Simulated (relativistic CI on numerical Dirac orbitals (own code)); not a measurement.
## Sensitivity of the levels of Db58+ to α and to the nuclear radius

Computed by Dirac-Coulomb-Breit CI, separate exchange-only KLI orbitals for each configuration, derivatives by finite differences, unscaled Slater integrals, QED left out (own radial code, finite nucleus).

Configuration list (outside the closed core [Ar] 3d10): 4s²4p⁶4d¹⁰4f, 4s²4p⁶4d⁹4f², 4s²4p⁵4d¹⁰4f², 4s²4p⁶4d¹⁰5s, 4s²4p⁶4d¹⁰5p, 4s4p⁶4d¹⁰4f², 4s²4p⁶4d⁹4f5s, 4s²4p⁶4d¹⁰5d. Levels of other configurations are missing.

With x = (α/α₀)² − 1 an excitation energy changes as ω = ω₀ + qx; K = 2q/ω₀ is the relative enhancement. Terms are leading LS components, so labels can repeat. The field-shift factor is F = δν/δ⟨r²⟩ for the transition from the lowest level.

Lowest level 4s²4p⁶4d¹⁰4f ²F°5/2.

```tsv
Level	ω₀ (cm⁻¹)	q (cm⁻¹)	F (GHz/fm²)
4s²4p⁶4d¹⁰4f ²F°7/2	263480	246100	56.4
4s²4p⁶4d⁹4f² ⁴F5/2	2816090	29350	282
4s²4p⁶4d⁹4f² ⁴F3/2	2818837	39640	283
4s²4p⁶4d⁹4f² ⁴G7/2	2850508	31750	284
4s²4p⁶4d⁹4f² ²K13/2	2866953	18520	284
4s²4p⁶4d⁹4f² ⁴H9/2	2887154	24490	284
4s²4p⁶4d⁹4f² ²D5/2	2901129	34010	287
4s²4p⁶4d⁹4f² ⁴I11/2	2904300	21580	285
4s²4p⁶4d⁹4f² ⁴D3/2	2937400	39670	289
4s²4p⁶4d⁹4f² ⁴G7/2	2939245	29010	288
4s²4p⁶4d⁹4f² ⁴P1/2	2962460	40920	286
4s²4p⁶4d⁹4f² ²H9/2	2970590	27020	289
4s²4p⁶4d⁹4f² ⁴F7/2	3066381	271500	337
4s²4p⁶4d⁹4f² ²D5/2	3078937	52780	296
4s²4p⁶4d⁹4f² ⁴K15/2	3098220	262100	338
4s²4p⁶4d⁹4f² ⁴F9/2	3098975	276700	340
4s²4p⁶4d⁹4f² ⁴F5/2	3104992	274800	339
4s²4p⁶4d⁹4f² ⁴H11/2	3121217	267900	338
4s²4p⁶4d⁹4f² ²G7/2	3126616	273800	341
4s²4p⁶4d⁹4f² ⁴H13/2	3133819	265000	339
4s²4p⁶4d⁹4f² ²H9/2	3151549	268500	341
4s²4p⁶4d⁹4f² ²L17/2	3155149	264100	342
4s²4p⁶4d⁹4f² ⁴D5/2	3155925	273000	341
```

At this charge energies of transitions that change n are usually good to better than 1 %, and those within a shell (Δn = 0) to a few per cent.

Task: Which transition from the lowest level has the largest |K|?

Result: 4s²4p⁶4d¹⁰4f ²F°7/2 at 263480 cm⁻¹, K = 1.87.
